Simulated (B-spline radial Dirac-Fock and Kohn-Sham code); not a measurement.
## How the binding energies of Fr⁷²⁺ add up

System: francium as Fr⁷²⁺, [Ne] 3s2 3p3; nuclear rms radius 5.6951 fm (A = 223).

Calculated with a B-spline atomic structure program, using multi-electron Dirac-Fock with separately optimised hole states, Breit and Lamb-shift corrections added in first order. Electron correlation is not included. Energies are counted from the vacuum level. Subshells whose hole state is unreliable or did not converge are left out.

All terms are in eV, carry their sign (relaxation lowers the binding energy) and add up to the binding energy; ⟨r⟩ is the mean radius of the orbital in the initial state.

```
subshell  −ε (Koopmans)  relaxation    Breit      QED  binding energy  ⟨r⟩ (bohr)
      1s       108322.9      -34.22  -390.64  -210.71        107687.3       0.015
      2s        24978.8       -6.50   -46.72   -34.61         24891.0       0.061
   2p3/2        21329.4       -6.93   -40.79    -4.60         21277.1       0.059
      3s         9999.5       -0.70   -11.55    -9.46          9977.8       0.149
      3p         9234.6       -0.73   -12.78    -1.39          9219.7       0.153
```

For the deepest level, K (1s), the Breit terms make up -0.363 % of the binding energy, QED -0.196 % and orbital relaxation -0.032 %.

Going to the tabulated ground configuration of the next ion removes an electron from M2,3 (3p), computed at 9219.7 eV. NIST lists 8950 ± 70 eV as the ionisation energy of this species (theoretical), -269.69 eV from the computed value. Where a p, d or f shell is open in either ion the computed value averages over both j values and all terms, while the table refers to the lowest levels; that difference holds spin-orbit splitting (largest in heavy or highly charged ions), term energies where several electrons share open shells, and correlation, and it can reach 10 % or more.
